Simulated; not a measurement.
Isolated molecules relaxed with PBE0-D4/def2-TZVP; ΔE leaves out vibrations. CCSD(T)/CBS is the MP2 limit (def2-TZVPP, def2-QZVPP) plus CCSD(T) − MP2 in def2-TZVPP, frozen cores. This one scheme is used for every species. DFT in def2-TZVPP. B3LYP here is the variant with VWN-RPA as its local correlation; programs differ in this. Scalar relativity is left out up to krypton. One conformer a species, not always the lowest.

Reaction (cleavage of the B–Si bond): `O[SiH2][BH][ZnH]` + CH₃OH → `CO[BH][ZnH]` + `O[SiH3]`

```json
{"level": "PBE-D4", "ΔE (kJ/mol)": "-147.4", "difference from CCSD(T)/CBS": "4.0"}
{"level": "ωB97M-V", "ΔE (kJ/mol)": "-157.0", "difference from CCSD(T)/CBS": "-5.6"}
{"level": "PBE", "ΔE (kJ/mol)": "-149.1", "difference from CCSD(T)/CBS": "2.3"}
{"level": "r2SCAN", "ΔE (kJ/mol)": "-153.0", "difference from CCSD(T)/CBS": "-1.6"}
{"level": "PBE0", "ΔE (kJ/mol)": "-146.8", "difference from CCSD(T)/CBS": "4.6"}
{"level": "B3LYP", "ΔE (kJ/mol)": "-159.9", "difference from CCSD(T)/CBS": "-8.5"}
{"level": "MP2/def2-TZVPP", "ΔE (kJ/mol)": "-160.9", "difference from CCSD(T)/CBS": "-9.5"}
{"level": "CCSD(T)/def2-TZVPP", "ΔE (kJ/mol)": "-154.0", "difference from CCSD(T)/CBS": "-2.6"}
{"level": "HF/def2-QZVPP", "ΔE (kJ/mol)": "-156.6", "difference from CCSD(T)/CBS": "-5.2"}
{"level": "CCSD/CBS(def2)", "ΔE (kJ/mol)": "-149.4", "difference from CCSD(T)/CBS": "2.0"}
{"level": "CCSD(T)/CBS", "ΔE (kJ/mol)": "-151.4", "difference from CCSD(T)/CBS": "0"}
```

Largest T1 diagnostic among the species: 0.016.

Wall-clock times of runs on species here (6 to 9 atoms): PBE0-D4/def2-TZVPP single point (4 runs), 1 to 2.4 s each on 2 to 4 threads; MP2/def2-QZVPP single point, 4.3 s on 2 threads; wB97M-V/def2-TZVPP single point (4 runs), 3.9 to 9.5 s each on 2 to 4 threads; CCSD(T)/def2-QZVPP single point, 87 s on 2 threads. The processor was Arm Neoverse V2 (where recorded). Some hosts were shared, and the program was a development build.
